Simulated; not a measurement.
The bohrium ion Bh4+, configuration [Rn] 5f14 6d3. All-electron calculation, Dirac Kohn-Sham, PW91, spin-unpolarised, spherical densities, finite nucleus; open shells fill j = l - 1/2 first; Fermi nuclear charge, rms radius 5.97 fm (estimated from 0.836 A^(1/3) + 0.57 fm). Program: a radial shooting solver on a logarithmic mesh with Libxc functionals.

Normalised radial functions P(r) = r R(r) (large component), r in bohr:

r	6p1/2	6d3/2	6d5/2
0.0008582	0.0276	0.0000	0.0000
0.001163	0.0350	0.0001	0.0000
0.001564	0.0442	0.0002	0.0000
0.002119	0.0566	0.0003	0.0001
0.002849	0.0724	0.0006	0.0002
0.003862	0.0934	0.0012	0.0005
0.005192	0.1194	0.0023	0.0011
0.007037	0.1517	0.0045	0.0025
0.009537	0.1876	0.0089	0.0055
0.01282	0.2190	0.0172	0.0116
0.01738	0.2334	0.0326	0.0239
0.02336	0.2076	0.0585	0.0457
0.03166	0.1144	0.0993	0.0824
0.04257	-0.0478	0.1503	0.1314
0.05769	-0.2369	0.1958	0.1811
0.07757	-0.3161	0.1933	0.1922
0.1051	-0.1465	0.0930	0.1135
0.1425	0.2304	-0.1033	-0.0680
0.1915	0.4360	-0.2643	-0.2411
0.2596	0.1084	-0.2001	-0.2185
0.349	-0.4800	0.1165	0.0650
0.473	-0.5373	0.3997	0.3681
0.636	0.1960	0.2784	0.3122
0.8619	0.9816	-0.2219	-0.1371
1.159	1.0857	-0.6968	-0.6215
1.57	0.6648	-0.8592	-0.8385
2.128	0.2391	-0.6739	-0.7033
2.862	0.0492	-0.3574	-0.3986
3.878	0.0046	-0.1173	-0.1414
5.214	0.0002	-0.0203	-0.0267

6p1/2: eigenvalue -106.46 eV, 4 radial nodes at r = 0.0394, 0.119, 0.274, 0.597 bohr, <r> = 1.14 bohr, 90 % of the charge inside 1.63 bohr. 6d3/2: eigenvalue -43.203 eV, 3 radial nodes at r = 0.123, 0.318, 0.764 bohr, <r> = 1.78 bohr, 90 % of the charge inside 2.61 bohr. 6d5/2 (empty): eigenvalue -40.849 eV, 3 radial nodes at r = 0.129, 0.330, 0.797 bohr, <r> = 1.87 bohr, 90 % of the charge inside 2.74 bohr.

The calculation behind this took 0.23 s (wall time) on one thread (processor not recorded).
